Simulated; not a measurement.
CH$_{10}$BNSi$_{2}$ (`B[SiH2][SiH](C)N`), relaxed with RKS PBE0-D4/def2-TZVP from a PBE-D4/def2-SVP geometry. The force threshold is 0.005 eV/Å; the program also tests the step.

The species carries charge 0 and has multiplicity 1.

Start:

```xyz
15

B    -1.859   -1.125   -0.814
Si   -0.682   -1.552    0.708
Si    0.767    0.379    0.586
C     1.494    0.516   -1.148
N    -0.005    1.889    1.027
H    -2.767   -0.321   -0.688
H    -1.595   -1.503   -1.941
H     0.183   -2.783    0.589
H    -1.292   -1.501    2.087
H     1.847    0.154    1.617
H     1.982   -0.434   -1.445
H     0.703    0.734   -1.895
H     2.246    1.331   -1.189
H    -0.195    2.038    2.022
H    -0.826    2.179    0.485
```

```csv
step,energy (eV),largest force (eV/Å),largest move (Å)
1,-19112.7156,0.586,0.000
2,-19112.7697,0.228,0.029
3,-19112.7755,0.116,0.032
4,-19112.7775,0.059,0.030
5,-19112.7784,0.032,0.018
6,-19112.7791,0.026,0.019
7,-19112.7793,0.017,0.024
8,-19112.7794,0.012,0.008
9,-19112.7794,0.008,0.007
10,-19112.7795,0.010,0.009
11,-19112.7795,0.017,0.013
12 (rejected),-19112.7794,0.015,0.023
13,-19112.7795,0.003,0.005
```

End:

```xyz
15

B    -1.908   -1.174   -0.819
Si   -0.666   -1.507    0.684
Si    0.777    0.387    0.593
C     1.509    0.535   -1.119
N     0.021    1.877    1.029
H    -2.854   -0.451   -0.690
H    -1.667   -1.569   -1.923
H     0.163   -2.740    0.545
H    -1.302   -1.503    2.033
H     1.841    0.158    1.611
H     1.981   -0.403   -1.421
H     0.736    0.769   -1.856
H     2.259    1.329   -1.147
H    -0.149    2.060    2.006
H    -0.742    2.230    0.472
```

It took 22 s on 4 threads of an AMD EPYC 9R45 on a shared host, with 0.7 GiB of host memory at the peak.
